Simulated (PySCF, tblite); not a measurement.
Compound: C7H10O.
Atom-mapped SMILES: `[CH2:1]=[CH:2]/[CH:3]=[CH:4]\[CH:5]=[CH:6]\[CH2:7][OH:8]` (hydrogens: H9, H10 on C1; H11 on C2; H12 on C3; H13 on C4; H14 on C5; H15 on C6; H16, H17 on C7; H18 on O8)

Geometry (GFN2-xTB, Å), atoms numbered from 1 in this order:
```xyz
18
C7H10O angstrom
C      3.4509    0.9440    0.3215
C      2.2123    0.4781    0.1697
C      1.7610   -0.7538    0.7632
C      0.5294   -1.2896    0.6715
C     -0.5966   -0.7399   -0.0335
C     -1.7836   -1.3483   -0.1013
C     -2.9828   -0.8054   -0.8170
O     -2.8498    0.5144   -1.2808
H      3.7730    1.8669   -0.1291
H      4.1851    0.4138    0.9062
H      1.5054    1.0378   -0.4263
H      2.5096   -1.2866    1.3372
H      0.3407   -2.2312    1.1726
H     -0.4619    0.2052   -0.5402
H     -1.9403   -2.3070    0.3750
H     -3.8634   -0.8954   -0.1579
H     -3.1816   -1.4122   -1.7083
H     -2.6162    1.0776   -0.5342
```

Computed with PBE0/def2-SVPD in PySCF (dipole) on a GFN2-xTB geometry, gas phase.

Masses are those of the commonest isotopes; rigid-rotor values at the optimised geometry. The values belong to one conformer with, in the numbering `[CH2:1]=[CH:2]/[CH:3]=[CH:4]\[CH:5]=[CH:6]\[CH2:7][OH:8]`, C1–C2–C3–C4 179°, C3–C4–C5–C6 179°, C5–C6–C7–O8 -9°, C6–C7–O8–H -56°.

(1) What are A, B and C (cm⁻¹)?

(2) Classify the top.

(3) What does the inertial defect say?

(4) Where do the levels up to J = 5 lie, in cm⁻¹?

(5) Which lines would a microwave search look for?

## Answers

(1) Ia = 100.64, Ib = 642.75, Ic = 737.99 u·Å²; 505379 MHz·u·Å²/I gives 5021, 786.3 and 684.8 MHz, that is A = 0.16750, B = 0.02623, C = 0.02284 cm⁻¹.

(2) A near-prolate asymmetric top; Ray's κ = -0.953.

(3) Not planar: Δ = Ic − Ia − Ib = -5.40 u·Å². For a rigid frame Δ = −2 Σ m c², so Σ m c² = 2.70 u·Å² lies off the ab plane: 2.45 from hydrogen and 0.26 from heavier atoms. The atom farthest from that plane is 1.07 Å away.

(4) Above 0(0,0):
J = 1: 1(0,1) 0.0491, 1(1,1) 0.1903, 1(1,0) 0.1937
J = 2: 2(0,2) 0.1471, 2(1,2) 0.2851, 2(1,1) 0.2953, 2(2,1) 0.7191, 2(2,0) 0.7191
J = 3: 3(0,3) 0.2941, 3(1,3) 0.4272, 3(1,2) 0.4475, 3(2,2) 0.8663, 3(2,1) 0.8666, 3(3,1) 1.5811, 3(3,0) 1.5811
J = 4: 4(0,4) 0.4898, 4(1,4) 0.6166, 4(1,3) 0.6504, 4(2,3) 1.0625, 4(2,2) 1.0634, 4(3,2) 1.7775, 4(3,1) 1.7775, 4(4,1) 2.7782, 4(4,0) 2.7782
J = 5: 5(0,5) 0.7340, 5(1,5) 0.8532, 5(1,4) 0.9040, 5(2,4) 1.3077, 5(2,3) 1.3098, 5(3,3) 2.0231, 5(3,2) 2.0231, 5(4,2) 3.0236, 5(4,1) 3.0236, 5(5,1) 4.3102, 5(5,0) 4.3102

(5) The dipole components are |μa| = 0.10 D, |μb| = 1.12 D, |μc| = 0.92 D. Intensities carry the squares of the components, which stand as 0.01 : 1.00 : 0.68 (a : b : c). Some lines, for components of 0.1 D or more:

```
type  branch         J(Ka,Kc)    MHz  lower level (cm⁻¹)
   a       Q  2(1,1) ← 2(1,2)    304               0.285
   a       R  1(0,1) ← 0(0,0)   1471               0.000
   a       R  2(0,2) ← 1(0,1)   2940               0.049
   a       R  2(1,1) ← 1(1,0)   3044               0.194
   b       Q  1(1,0) ← 1(0,1)   4337               0.049
   b       Q  2(1,1) ← 2(0,2)   4440               0.147
   b       R  1(1,1) ← 0(0,0)   5706               0.000
   c       R  1(1,0) ← 0(0,0)   5808               0.000
   b       R  2(1,2) ← 1(0,1)   7076               0.049
   c       R  2(1,1) ← 1(0,1)   7380               0.049
   c       Q  2(2,1) ← 2(1,1)  12706               0.295
   c       R  2(2,0) ← 1(1,0)  15751               0.194
   c       R  2(2,1) ← 1(1,1)  15851               0.190
   b       R  2(2,0) ← 1(1,1)  15853               0.190
```

Its GFN2-xTB frequencies are all real (lowest 58 cm⁻¹). Constants of a rigid frame at the computed geometry: no zero-point averaging, no centrifugal distortion.

Rough CPU time on one thread of a shared machine: about 1.8 min. This is the PBE0/def2-SVPD job that gave the dipole, with the excitations it also computed.

Wall-clock times with 18 atoms in the input: TDDFT PBE0/def2-SVPD in PySCF, 1.8 min on one thread (processor not recorded). Some hosts were shared, so the times are rough.
